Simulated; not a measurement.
Question: Excited configurations of the actinium ion Ac3+: one electron is placed in a higher orbital outside [Hg] 6p5. The ground configuration is [Rn]. Method: Dirac Kohn-Sham, PBEsol, spin-unpolarised, spherical densities, point nucleus; open shells are shared between the two j in proportion to 2j + 1; computed with a radial shooting solver on a logarithmic mesh with Libxc functionals. Excitation = E - E(ground); binding = E(ion) - E, where the ion is the core of charge +4; n* = 4/sqrt(2 binding) in atomic units, and the quantum defect is n - n*. Eigenvalue and <r> are those of j = l + 1/2.

| outer orbital | excitation (eV) | binding (eV) | n* | quantum defect | eigenvalue (eV) | <r> (bohr) |
|---|---|---|---|---|---|---|
| 6d | 21.211 | 26.126 | 2.887 | 3.113 | -21.748 | 2.699 |
| 6f | 34.570 | 12.767 | 4.129 | 1.871 | -10.832 | 4.991 |
| 7s | 22.204 | 25.133 | 2.943 | 4.057 | -22.111 | 3.392 |
| 7p | 27.624 | 19.713 | 3.323 | 3.677 | -16.811 | 4.194 |
| 7d | 33.618 | 13.719 | 3.983 | 3.017 | -11.959 | 5.496 |
| 7f | 38.863 | 8.473 | 5.069 | 1.931 | -7.365 | 8.369 |

Estimate the row for 5f.

Answer: excitation (eV) 21.031; binding (eV) 26.306; n* 2.877; quantum defect 2.123; eigenvalue (eV) -20.017; <r> (bohr) 1.756. The Delta-SCF ionisation energy is 47.337 eV (NIST Atomic Spectra Database: 45 eV, semi-empirical). Self-interaction in the functional shifts the binding energies and quantum defects, so they are the method's values and not measured ones. Spin polarisation and multiplet splitting are left out, so open shells lie too high by an amount that depends on their filling. Sharing an open shell by 2j + 1 raises it above the true ground level by a part of the spin-orbit splitting, which enters the differences from NIST.

Beside tabulated values, note that spin-unpolarised runs miss the spin-polarisation part of the exchange energy of open shells.

Run times: 9 timed runs behind this took 0.2 to 0.24 s of wall time each (median 0.23 s), on one thread (processor not recorded).
